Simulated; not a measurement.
All-electron atom: Np65+ in [Ar] 3d10.

Method: non-relativistic Kohn-Sham, PBE, spin-polarised, spherical densities, point nucleus; relativity is left out, which matters for an element this heavy; computed with a radial shooting solver on a logarithmic mesh with Libxc functionals.

Energy parts (hartree):
| part | energy |
|---|---|
| total | -22622.2835 |
| kinetic | 22620.6528 |
| electron-nucleus | -48357.4334 |
| Hartree | 3398.8551 |
| exchange-correlation | -284.3580 |

Orbitals (lengths in bohr, moments of r in powers of bohr; r(max) is where P^2 peaks; r(90%) holds 90 % of the orbital's charge):
orbital  occ.  eigenvalue (hartree)  <1/r>       <r^4>  r(90%)   r(max)
1s          2             -3926.547  92.45   3.135e-07  0.0289  0.01080
2s          2             -803.6101  22.00  0.00004831   0.104  0.05831
2p          6             -783.3256  22.03  0.00002986  0.0921  0.04511
3s          2             -304.0302  8.910    0.001383   0.239   0.1555
3p          6             -294.5864  8.867    0.001183   0.230   0.1454
3d         10             -277.4654  8.787   0.0007312   0.206   0.1129

The highest occupied level is 3d at -7550.2 eV. Virial ratio -V/T = 2.00007. The electron density at the nucleus is 5.775e+05 e/bohr^3. Summed over all electrons, <r^2> = 0.4737 bohr^2, which gives a Langevin (diamagnetic) susceptibility term of -0.375 x 10^-6 cm^3/mol. The density falls to 0.001 e/bohr^3 at r = 0.52 bohr.

Timing: the calculation behind this took 0.11 s of wall time on one thread (processor not recorded).
